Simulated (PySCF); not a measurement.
Precursor series Mo Cl-NH2. Gas-phase values, no solvent. One relaxed conformer stands for each flexible species; it need not be the lowest.

The HOMO from two functionals at the same geometries (TPSS-D3(BJ)/def2-SVP), both in PySCF: PBE-D3(BJ)/def2-TZVP and TPSSh-D3(BJ)/def2-TZVP. 

```csv
species,PBE-D3(BJ)/def2-TZVP (eV),TPSSh-D3(BJ)/def2-TZVP (eV)
0 of 6 Cl replaced by NH2 ([Mo(Cl)6]),-7.84,-8.49
1 of 6 Cl replaced by NH2,-7.08,-7.73
2 of 6 Cl replaced by NH2,-6.72,-7.35
3 of 6 Cl replaced by NH2 ([Mo(Cl)3(NH2)3]),-6.67,-7.26
5 of 6 Cl replaced by NH2 ([Mo(Cl)(NH2)5]),-5.29,-5.84
6 of 6 Cl replaced by NH2 ([Mo(NH2)6]),-4.91,-5.43
```

Over these rows, drawn at random from the members with no instability flagged (it was tested for open shells, ions and some series alone), PBE minus TPSSh-D3(BJ): mean +0.60 eV, from +0.53 eV to +0.65 eV.
